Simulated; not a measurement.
# Molecular dynamics of AlH5NOPSi

input.yaml

```yaml
crystal:
  periodic: [false, false, false]
  atoms:
    - { symbol: Al, position_ang: [-1.071262, 1.604412, -0.043098] }
    - { symbol: "N", position_ang: [0.118538, 0.259508, 0.218648] }
    - { symbol: Si, position_ang: [0.04279, -1.68239, 0.753335] }
    - { symbol: O, position_ang: [1.635178, -1.648846, 0.103514] }
    - { symbol: P, position_ang: [1.799083, -0.034999, -0.319561] }
    - { symbol: H, position_ang: [-2.459534, 1.456116, 0.695533] }
    - { symbol: H, position_ang: [-0.658929, 2.829805, -0.952208] }
    - { symbol: H, position_ang: [-0.012332, -0.284233, 1.525358] }
    - { symbol: H, position_ang: [-0.824969, -2.429167, -0.234644] }
    - { symbol: H, position_ang: [1.514737, -0.121505, -1.743979] }
basis:
  gaussian: { orbitals: def2-SVP }
hamiltonian:
  xc: b3lyp
md:
  timestep: 0.5
  n_steps: 200
  ensemble: nve
  temperature: 300.0
  initial_velocities: maxwell_boltzmann
  seed: 3518
```

Launched with:

```bash
$ dft run input.yaml --threads 2 --pin off --max-ram 3072MiB --backend cpu --events-out ev --progress --plain --runs-dir out
```

It starts at the highest image of a converged band. Of that band: Neighbouring images differ by up to 1.6 eV, so the band resolves the path poorly. A vibrational analysis at the climbing image gives one clearly imaginary mode, 1505i cm⁻¹: a first-order saddle point.

Output, in part (one step line in 4, the closing report, with atoms numbered from 0):

```
md step     0: t =     0.00 fs  T =   300.0 K  F+E_penalty+E_count = -27371.67453517 eV  E_kin = 0.310224 eV  conserved = -27371.36431117 eV  (26 SCF iters)
md step     4: t =     2.00 fs  T =   266.4 K  F+E_penalty+E_count = -27371.63966052 eV  E_kin = 0.275503 eV  conserved = -27371.36415719 eV  (27 SCF iters)
md step     8: t =     4.00 fs  T =   198.5 K  F+E_penalty+E_count = -27371.56916429 eV  E_kin = 0.205228 eV  conserved = -27371.36393587 eV  (25 SCF iters)
md step    12: t =     6.00 fs  T =   143.8 K  F+E_penalty+E_count = -27371.51269514 eV  E_kin = 0.148750 eV  conserved = -27371.36394514 eV  (26 SCF iters)
md step    16: t =     8.00 fs  T =   105.6 K  F+E_penalty+E_count = -27371.47314353 eV  E_kin = 0.109159 eV  conserved = -27371.36398468 eV  (25 SCF iters)
md step    20: t =    10.00 fs  T =    77.8 K  F+E_penalty+E_count = -27371.44431753 eV  E_kin = 0.080451 eV  conserved = -27371.36386672 eV  (27 SCF iters)
md step    24: t =    12.00 fs  T =    85.7 K  F+E_penalty+E_count = -27371.45235962 eV  E_kin = 0.088641 eV  conserved = -27371.36371872 eV  (25 SCF iters)
md step    28: t =    14.00 fs  T =   163.9 K  F+E_penalty+E_count = -27371.53311590 eV  E_kin = 0.169499 eV  conserved = -27371.36361690 eV  (27 SCF iters)
md step    32: t =    16.00 fs  T =   340.3 K  F+E_penalty+E_count = -27371.71546902 eV  E_kin = 0.351931 eV  conserved = -27371.36353849 eV  (27 SCF iters)
md step    36: t =    18.00 fs  T =   615.7 K  F+E_penalty+E_count = -27372.00188833 eV  E_kin = 0.636683 eV  conserved = -27371.36520529 eV  (26 SCF iters)
md step    40: t =    20.00 fs  T =   710.0 K  F+E_penalty+E_count = -27372.09865901 eV  E_kin = 0.734186 eV  conserved = -27371.36447254 eV  (27 SCF iters)
md step    44: t =    22.00 fs  T =   976.8 K  F+E_penalty+E_count = -27372.37725948 eV  E_kin = 1.010114 eV  conserved = -27371.36714573 eV  (27 SCF iters)
md step    48: t =    24.00 fs  T =  1043.5 K  F+E_penalty+E_count = -27372.44513431 eV  E_kin = 1.079082 eV  conserved = -27371.36605202 eV  (27 SCF iters)
md step    52: t =    26.00 fs  T =   811.7 K  F+E_penalty+E_count = -27372.20279249 eV  E_kin = 0.839395 eV  conserved = -27371.36339721 eV  (27 SCF iters)
md step    56: t =    28.00 fs  T =   864.6 K  F+E_penalty+E_count = -27372.25848738 eV  E_kin = 0.894108 eV  conserved = -27371.36437925 eV  (26 SCF iters)
md step    60: t =    30.00 fs  T =   971.9 K  F+E_penalty+E_count = -27372.37248069 eV  E_kin = 1.005017 eV  conserved = -27371.36746395 eV  (26 SCF iters)
md step    64: t =    32.00 fs  T =   770.4 K  F+E_penalty+E_count = -27372.15830396 eV  E_kin = 0.796663 eV  conserved = -27371.36164063 eV  (27 SCF iters)
md step    68: t =    34.00 fs  T =   938.8 K  F+E_penalty+E_count = -27372.33818263 eV  E_kin = 0.970826 eV  conserved = -27371.36735632 eV  (27 SCF iters)
md step    72: t =    36.00 fs  T =   821.1 K  F+E_penalty+E_count = -27372.21315616 eV  E_kin = 0.849116 eV  conserved = -27371.36404050 eV  (27 SCF iters)
md step    76: t =    38.00 fs  T =   800.4 K  F+E_penalty+E_count = -27372.19082168 eV  E_kin = 0.827691 eV  conserved = -27371.36313100 eV  (27 SCF iters)
md step    80: t =    40.00 fs  T =  1066.4 K  F+E_penalty+E_count = -27372.46965315 eV  E_kin = 1.102780 eV  conserved = -27371.36687292 eV  (26 SCF iters)
md step    84: t =    42.00 fs  T =   983.4 K  F+E_penalty+E_count = -27372.38025750 eV  E_kin = 1.016948 eV  conserved = -27371.36330968 eV  (26 SCF iters)
md step    88: t =    44.00 fs  T =  1149.1 K  F+E_penalty+E_count = -27372.55631274 eV  E_kin = 1.188300 eV  conserved = -27371.36801323 eV  (27 SCF iters)
md step    92: t =    46.00 fs  T =  1092.2 K  F+E_penalty+E_count = -27372.49429057 eV  E_kin = 1.129426 eV  conserved = -27371.36486500 eV  (27 SCF iters)
md step    96: t =    48.00 fs  T =   970.5 K  F+E_penalty+E_count = -27372.36664923 eV  E_kin = 1.003581 eV  conserved = -27371.36306819 eV  (27 SCF iters)
md step   100: t =    50.00 fs  T =  1180.9 K  F+E_penalty+E_count = -27372.58803449 eV  E_kin = 1.221105 eV  conserved = -27371.36692911 eV  (26 SCF iters)
md step   104: t =    52.00 fs  T =  1014.0 K  F+E_penalty+E_count = -27372.41275962 eV  E_kin = 1.048580 eV  conserved = -27371.36417952 eV  (27 SCF iters)
md step   108: t =    54.00 fs  T =  1005.9 K  F+E_penalty+E_count = -27372.40783391 eV  E_kin = 1.040205 eV  conserved = -27371.36762921 eV  (27 SCF iters)
md step   112: t =    56.00 fs  T =   872.7 K  F+E_penalty+E_count = -27372.26695085 eV  E_kin = 0.902417 eV  conserved = -27371.36453395 eV  (27 SCF iters)
md step   116: t =    58.00 fs  T =   741.9 K  F+E_penalty+E_count = -27372.13016538 eV  E_kin = 0.767221 eV  conserved = -27371.36294439 eV  (27 SCF iters)
md step   120: t =    60.00 fs  T =   954.3 K  F+E_penalty+E_count = -27372.35453801 eV  E_kin = 0.986867 eV  conserved = -27371.36767126 eV  (27 SCF iters)
md step   124: t =    62.00 fs  T =   751.3 K  F+E_penalty+E_count = -27372.13920523 eV  E_kin = 0.776956 eV  conserved = -27371.36224969 eV  (27 SCF iters)
md step   128: t =    64.00 fs  T =   903.7 K  F+E_penalty+E_count = -27372.30310583 eV  E_kin = 0.934468 eV  conserved = -27371.36863768 eV  (27 SCF iters)
md step   132: t =    66.00 fs  T =   807.6 K  F+E_penalty+E_count = -27372.19912559 eV  E_kin = 0.835092 eV  conserved = -27371.36403408 eV  (27 SCF iters)
md step   136: t =    68.00 fs  T =   812.3 K  F+E_penalty+E_count = -27372.20304080 eV  E_kin = 0.839940 eV  conserved = -27371.36310120 eV  (27 SCF iters)
md step   140: t =    70.00 fs  T =  1127.9 K  F+E_penalty+E_count = -27372.53468205 eV  E_kin = 1.166363 eV  conserved = -27371.36831881 eV  (27 SCF iters)
md step   144: t =    72.00 fs  T =  1008.1 K  F+E_penalty+E_count = -27372.40382522 eV  E_kin = 1.042496 eV  conserved = -27371.36132874 eV  (27 SCF iters)
md step   148: t =    74.00 fs  T =  1241.5 K  F+E_penalty+E_count = -27372.65309488 eV  E_kin = 1.283816 eV  conserved = -27371.36927866 eV  (27 SCF iters)
md step   152: t =    76.00 fs  T =  1040.0 K  F+E_penalty+E_count = -27372.43922776 eV  E_kin = 1.075447 eV  conserved = -27371.36378073 eV  (26 SCF iters)
md step   156: t =    78.00 fs  T =  1009.1 K  F+E_penalty+E_count = -27372.40710691 eV  E_kin = 1.043515 eV  conserved = -27371.36359219 eV  (27 SCF iters)
md step   160: t =    80.00 fs  T =  1195.9 K  F+E_penalty+E_count = -27372.60576889 eV  E_kin = 1.236695 eV  conserved = -27371.36907358 eV  (26 SCF iters)
md step   164: t =    82.00 fs  T =   926.1 K  F+E_penalty+E_count = -27372.31838764 eV  E_kin = 0.957611 eV  conserved = -27371.36077683 eV  (26 SCF iters)
md step   168: t =    84.00 fs  T =  1055.3 K  F+E_penalty+E_count = -27372.45976288 eV  E_kin = 1.091301 eV  conserved = -27371.36846209 eV  (27 SCF iters)
md step   172: t =    86.00 fs  T =   801.6 K  F+E_penalty+E_count = -27372.19210722 eV  E_kin = 0.828931 eV  conserved = -27371.36317650 eV  (27 SCF iters)
md step   176: t =    88.00 fs  T =   855.6 K  F+E_penalty+E_count = -27372.24871841 eV  E_kin = 0.884728 eV  conserved = -27371.36399016 eV  (29 SCF iters)
md step   180: t =    90.00 fs  T =  1027.7 K  F+E_penalty+E_count = -27372.43208565 eV  E_kin = 1.062707 eV  conserved = -27371.36937828 eV  (30 SCF iters)
md step   184: t =    92.00 fs  T =   791.3 K  F+E_penalty+E_count = -27372.17970231 eV  E_kin = 0.818271 eV  conserved = -27371.36143123 eV  (30 SCF iters)
md step   188: t =    94.00 fs  T =   960.6 K  F+E_penalty+E_count = -27372.36093117 eV  E_kin = 0.993300 eV  conserved = -27371.36763166 eV  (30 SCF iters)
md step   192: t =    96.00 fs  T =   793.1 K  F+E_penalty+E_count = -27372.18299031 eV  E_kin = 0.820109 eV  conserved = -27371.36288173 eV  (30 SCF iters)
md step   196: t =    98.00 fs  T =   984.5 K  F+E_penalty+E_count = -27372.38274833 eV  E_kin = 1.018065 eV  conserved = -27371.36468290 eV  (27 SCF iters)
md step   200: t =   100.00 fs  T =  1142.7 K  F+E_penalty+E_count = -27372.55016469 eV  E_kin = 1.181638 eV  conserved = -27371.36852695 eV  (27 SCF iters)
Total energy: -27372.55044498 eV, -1005.9226750720 hartree
Atom 0 at    -0.952240     1.353123    -0.151211 Å, force    -0.854868     0.167643     0.460370 eV/Å
Atom 1 at     0.636919     0.903552     0.647050 Å, force    -0.930721    -0.488120    -0.419323 eV/Å
Atom 2 at    -0.065671    -1.996075     0.686993 Å, force    -0.939457    -1.137275     0.631241 eV/Å
Atom 3 at     1.464613    -1.581726     0.233819 Å, force     0.463775     1.830768    -0.818923 eV/Å
Atom 4 at     1.652399     0.074459    -0.405117 Å, force     0.030745    -2.236178    -0.263904 eV/Å
Atom 5 at    -2.301450     0.618991     0.269285 Å, force     0.173696     0.110863    -0.141773 eV/Å
Atom 6 at    -0.963250     2.805538    -0.793495 Å, force     0.031234    -0.138644    -0.234043 eV/Å
Atom 7 at     1.129664     1.693433     0.944060 Å, force     1.034434     1.663261     1.382370 eV/Å
Atom 8 at    -0.989688    -1.394916    -0.481663 Å, force     0.599239     0.186457     0.155011 eV/Å
Atom 9 at     0.530902    -0.183998    -1.298063 Å, force     0.391923     0.041225    -0.751027 eV/Å
Dipole moment:     0.064944     0.423373    -0.162404 e Å
```

The run went to its last step. The conserved energy stayed within 0.51 meV per atom of its start (net change -0.42 meV per atom), so the integration is sound. The system heated up, since it started high on the potential surface and ran downhill. A run of 0.1 ps of so small a system gives no equilibrium averages. The orbitals stay closed-shell, which can raise the energy where a bond breaks towards radicals; this wasn't checked here.

The step under study would form N2–H8 and break Si3–H8. These pairs go: N2–H8 1.42 → 0.98 Å, Si3–H8 1.60 → 3.89 Å. In the last frame they stand as after the step (other bonds may differ from the relaxed reactants and products). Also parted: N2–Si3 2.02 → 2.98 Å, Si3–P5 2.64 → 2.90 Å. It ends as one piece, AlH5NOPSi. Pairs count as bonded within 1.25 times the sum of covalent radii (0.12 Å more for H–H).

Last frame:

```xyz
10
Properties=species:S:1:pos:R:3
Al -0.952 1.353 -0.151
N 0.637 0.904 0.647
Si -0.066 -1.996 0.687
O 1.465 -1.582 0.234
P 1.652 0.074 -0.405
H -2.301 0.619 0.269
H -0.963 2.805 -0.793
H 1.130 1.693 0.944
H -0.990 -1.395 -0.482
H 0.531 -0.184 -1.298
```

Time of the run: 8.1 min on 2 threads of Arm Neoverse V2, on a shared host, peak memory 0.24 GiB.
